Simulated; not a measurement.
Reactions of CH7FOSi2 (`FC([SiH3])O[SiH3]`).

Isolated molecules relaxed with PBE0-D4/def2-TZVP; ΔE leaves out vibrations. CCSD(T)/CBS is the MP2 limit (def2-TZVPP, def2-QZVPP) plus CCSD(T) − MP2 in def2-TZVPP, frozen cores. Functionals use def2-TZVPP. B3LYP here is the variant with VWN-RPA as its local correlation; programs differ in this. Elements past krypton have def2 core potentials. For Cd, Se outer-core shells are correlated without core-valence functions, which leaves a few kJ/mol of doubt a bond. Scalar relativity is left out up to krypton. Each species was taken in one conformer, which may not be the lowest.

```json
{"reaction": "`FC([SiH3])O[SiH3]` + `CC1=C[Se]1` → `CC1=C([SiH3])[Se]1` + `FCO[SiH3]`", "B3LYP-D4 (kcal/mol)": "-16.6", "ωB97X-V (kcal/mol)": "-15.4", "HF/CBS(def2) (kcal/mol)": "-18.7", "B2PLYP (kcal/mol)": "-17.2"}
{"reaction": "`FC([SiH3])O[SiH3]` + `[CH3][AlH][OH]` → `[CH3][AlH][O][SiH3]` + `FCO[SiH3]`", "B3LYP-D4 (kcal/mol)": "-32.7", "ωB97X-V (kcal/mol)": "-32.4", "HF/CBS(def2) (kcal/mol)": "-40.8", "B2PLYP (kcal/mol)": "-33.9"}
{"reaction": "`FC([SiH3])O[SiH3]` + `NB[SeH]` → `NB[Se][SiH3]` + `OC(F)[SiH3]`", "B3LYP-D4 (kcal/mol)": "6.4", "ωB97X-V (kcal/mol)": "6.0", "HF/CBS(def2) (kcal/mol)": "10.3", "B2PLYP (kcal/mol)": "6.9"}
{"reaction": "`FC([SiH3])O[SiH3]` + `[CH3][Al]([F])[SH]` → `[CH3][Al]([F])[S][SiH3]` + `OC(F)[SiH3]`", "B3LYP-D4 (kcal/mol)": "6.0", "ωB97X-V (kcal/mol)": "5.1", "HF/CBS(def2) (kcal/mol)": "9.3", "B2PLYP (kcal/mol)": "6.4"}
{"reaction": "`FC([SiH3])O[SiH3]` + `NC(O)O` → `NC(O)O[SiH3]` + `OC(F)[SiH3]`", "B3LYP-D4 (kcal/mol)": "-0.1", "ωB97X-V (kcal/mol)": "-0.3", "HF/CBS(def2) (kcal/mol)": "-0.2", "B2PLYP (kcal/mol)": "-0.1"}
{"reaction": "`FC([SiH3])O[SiH3]` + `[OH][Cd][O][SiH3]` → `[SiH3][O][Cd][O][SiH3]` + `OC(F)[SiH3]`", "B3LYP-D4 (kcal/mol)": "-4.9", "ωB97X-V (kcal/mol)": "-5.8", "HF/CBS(def2) (kcal/mol)": "-8.3", "B2PLYP (kcal/mol)": "-5.7"}
```

(1) Give the CCSD(T)/CBS values in the same order. (An estimate is asked.)

Largest T1 diagnostic: 0.016, for `[OH][Cd][O][SiH3]`.

Results:

(1) The calculation gave: -16.9, -33.0, 5.2, 4.9, -0.1, -5.4 kcal/mol.

Wall times of runs on species here (7 to 12 atoms): PBE0-D4/def2-TZVPP single point (15 runs), 2.2 to 6 s each on 2 to 4 threads, plus one NVIDIA H100 GPU for one of the runs; PBE0-D4/def2-TZVP vibrational analysis (10 runs), 75 s to 3.6 min each on 2 to 4 threads, plus one NVIDIA H100 GPU for one of the runs. They ran on various AMD EPYC, Arm Neoverse and Intel Xeon processors (where recorded). Some hosts and some GPUs were shared, so the times are rough. The program was a development build.
